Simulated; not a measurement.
All-electron atom: Ds in [Rn] 5f14 6d9 7s1 (a chosen configuration; the ground configuration is not known). Calculated with a radial shooting solver on a logarithmic mesh with Libxc functionals: Dirac Kohn-Sham, BLYP, spin-unpolarised, spherical densities, point nucleus; open shells fill j = l - 1/2 first.

Normalised radial functions P(r) = r R(r) (large component), r in bohr:

| r | 6p1/2 | 5f7/2 | 7p1/2 |
|---|---|---|---|
| 0.001981 | 0.0673 | 0.0000 | 0.0160 |
| 0.002325 | 0.0761 | 0.0000 | 0.0181 |
| 0.002728 | 0.0861 | 0.0000 | 0.0205 |
| 0.003227 | 0.0982 | 0.0000 | 0.0233 |
| 0.003787 | 0.1113 | 0.0000 | 0.0265 |
| 0.004444 | 0.1260 | 0.0000 | 0.0300 |
| 0.005257 | 0.1432 | 0.0000 | 0.0341 |
| 0.006169 | 0.1613 | 0.0001 | 0.0383 |
| 0.007239 | 0.1804 | 0.0001 | 0.0429 |
| 0.008496 | 0.2001 | 0.0002 | 0.0476 |
| 0.01005 | 0.2201 | 0.0004 | 0.0523 |
| 0.01179 | 0.2366 | 0.0008 | 0.0563 |
| 0.01384 | 0.2482 | 0.0014 | 0.0590 |
| 0.01637 | 0.2516 | 0.0025 | 0.0598 |
| 0.01921 | 0.2424 | 0.0044 | 0.0576 |
| 0.02255 | 0.2166 | 0.0075 | 0.0515 |
| 0.02667 | 0.1674 | 0.0132 | 0.0397 |
| 0.0313 | 0.0972 | 0.0220 | 0.0230 |
| 0.03673 | 0.0053 | 0.0360 | 0.0012 |
| 0.0431 | -0.1016 | 0.0579 | -0.0243 |
| 0.05099 | -0.2150 | 0.0927 | -0.0512 |
| 0.05983 | -0.3018 | 0.1410 | -0.0718 |
| 0.07021 | -0.3409 | 0.2077 | -0.0810 |
| 0.08306 | -0.3034 | 0.2993 | -0.0719 |
| 0.09747 | -0.1802 | 0.4052 | -0.0423 |
| 0.1144 | 0.0155 | 0.5207 | 0.0044 |
| 0.1353 | 0.2491 | 0.6338 | 0.0599 |
| 0.1588 | 0.4209 | 0.7065 | 0.1003 |
| 0.1863 | 0.4622 | 0.7124 | 0.1091 |
| 0.2187 | 0.3242 | 0.6209 | 0.0748 |
| 0.2587 | 0.0079 | 0.4006 | -0.0016 |
| 0.3035 | -0.3519 | 0.0796 | -0.0870 |
| 0.3562 | -0.6143 | -0.3115 | -0.1464 |
| 0.4214 | -0.6362 | -0.7269 | -0.1446 |
| 0.4945 | -0.3666 | -1.0485 | -0.0718 |
| 0.5803 | 0.1098 | -1.2361 | 0.0475 |
| 0.6865 | 0.6521 | -1.2638 | 0.1716 |
| 0.8056 | 1.0325 | -1.1492 | 0.2375 |
| 0.9453 | 1.1820 | -0.9455 | 0.2222 |
| 1.109 | 1.1038 | -0.7083 | 0.1252 |
| 1.312 | 0.8620 | -0.4738 | -0.0375 |
| 1.54 | 0.5855 | -0.2938 | -0.2117 |
| 1.807 | 0.3444 | -0.1655 | -0.3689 |
| 2.138 | 0.1682 | -0.0811 | -0.4895 |
| 2.509 | 0.0723 | -0.0367 | -0.5515 |
| 2.944 | 0.0261 | -0.0146 | -0.5626 |
| 3.483 | 0.0072 | -0.0047 | -0.5282 |
| 4.087 | 0.0017 | -0.0014 | -0.4635 |
| 4.796 | 0.0003 | -0.0003 | -0.3799 |
| 5.628 | 0.0000 | -0.0001 | -0.2892 |
| 6.658 | 0.0000 | 0.0000 | -0.1992 |
| 7.813 | 0.0000 | 0.0000 | -0.1282 |
| 9.169 | 0.0000 | 0.0000 | -0.0752 |
| 10.85 | 0.0000 | 0.0000 | -0.0384 |
| 12.73 | 0.0000 | 0.0000 | -0.0179 |

6p1/2: eigenvalue -81.744 eV, 4 radial nodes at r = 0.0370, 0.113, 0.260, 0.561 bohr, <r> = 1.05 bohr, 90 % of the charge inside 1.50 bohr. 5f7/2: eigenvalue -52.049 eV, 1 radial node at r = 0.314 bohr, <r> = 0.764 bohr, 90 % of the charge inside 1.16 bohr. 7p1/2 (empty): eigenvalue -2.295 eV, 5 radial nodes at r = 0.0370, 0.113, 0.258, 0.547, 1.27 bohr, <r> = 3.71 bohr, 90 % of the charge inside 5.78 bohr.

Timing: the run behind this took 0.33 s on one thread (processor not recorded).
